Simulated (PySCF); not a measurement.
Where the electron goes

Species: C3H10O2Si.
Z-matrix (Å and degrees, PBE0-D3(BJ)/def2-SVP geometry), rows numbered from 1:
```
C 
C   1  1.5162
C   2  1.5191  1  112.64
O   2  1.4145  1  107.93  3  -121.79
Si  4  1.6578  2  127.07  1  -151.54
O   5  1.6544  4  109.40  2   142.44
H   1  1.1008  2  110.05  3    60.36
H   1  1.1002  2  111.07  3   -59.99
H   1  1.0996  2  110.38  3   179.55
H   2  1.1095  1  108.55  3   120.05
H   3  1.1011  2  110.96  1   178.53
H   3  1.1010  2  110.04  1   -61.94
H   3  1.1005  2  111.15  1    58.38
H   5  1.4850  4  112.45  2  -101.74
H   5  1.4993  4  106.78  2    20.29
H   6  0.9616  5  116.47  4   -52.09
```

Method: TDDFT PBE0/def2-SVPD, vertical, gas phase, core orbitals frozen in the response (PySCF 2.14.0, density-fitted response routines).

Frontier orbitals with the atoms that hold most of them (Löwdin shares over 4%, at most four atoms; ? is withheld):

```csv
orbital,ε (eV),atoms
LUMO+2,1.18,"Si5 36%, H15 15%, H14 14%, O6 12%"
LUMO+1,0.63,"C3 16%, Si5 14%, C1 10%, H11 8%"
LUMO,0.22,"Si5 27%, O6 26%, H16 16%, O4 10%"
HOMO,?,?
HOMO-1,-8.72,?
HOMO-2,-9.03,"O6 28%, Si5 15%, H15 11%, C2 11%"
HOMO-3,-9.87,"O6 58%, Si5 11%, O4 7%, H14 6%"
```

Task: Which atoms hold the HOMO-1, and with what shares?

Result: O4 (bonded to C and Si) 43%; C2 (bonded to 2 C, O and H) 12%; C1 (bonded to C and 3 H) 11%; Si5 (bonded to 2 O and 2 H) 9%. By element: oxygen 43% or more, carbon 23% or more, silicon 9%.

Task: Which atoms hold the HOMO, and with what shares?

Result: O4 (bonded to C and Si) 46%; Si5 (bonded to 2 O and 2 H) 11%; C2 (bonded to 2 C, O and H) 9%; C3 (bonded to C and 3 H) 8%. By element: oxygen 46% or more, carbon 18% or more, silicon 11%.

Task: What is the HOMO energy, and the HOMO–LUMO gap?

Result: ε(HOMO) = -8.14 eV; the gap is 8.35 eV (0.3070 hartree).

Task: How does S1 compare with the orbital gap of 8.35 eV?

Result: S1 is at 7.14 eV (f = 0.012), 1.22 eV below the gap, made of HOMO→LUMO (93%). 

Task: One configuration dominates each of S1, S2, S3 and S6. Which, and how do the shares of the two leading atoms of either orbital change from the occupied to the empty one?

Result: 
- S1 (7.14 eV, f 0.012), HOMO→LUMO (93%): O4 46% → 10%, Si5 11% → 27%, O6 at most 9% → 26%
- S2 (7.54 eV, f 0.013), HOMO→LUMO+1 (90%): O4 46% → at most 9%, Si5 11% → 14%, C3 8% → 16%
- S3 (7.78 eV, f 0.032), HOMO-1→LUMO (71%): O4 43% → 10%, C2 12% → at most 11%, Si5 9% → 27%, O6 at most 9% → 26%
- S6 (8.17 eV, f 0.051), HOMO-1→LUMO+1 (92%): O4 43% → at most 9%, C2 12% → at most 9%, C3 at most 9% → 16%, Si5 9% → 14%

One conformer stands for the species.

Run time: the TDDFT PBE0/def2-SVPD run behind this (16 atoms in its input) took 33 s (wall time) on one thread (processor not recorded).
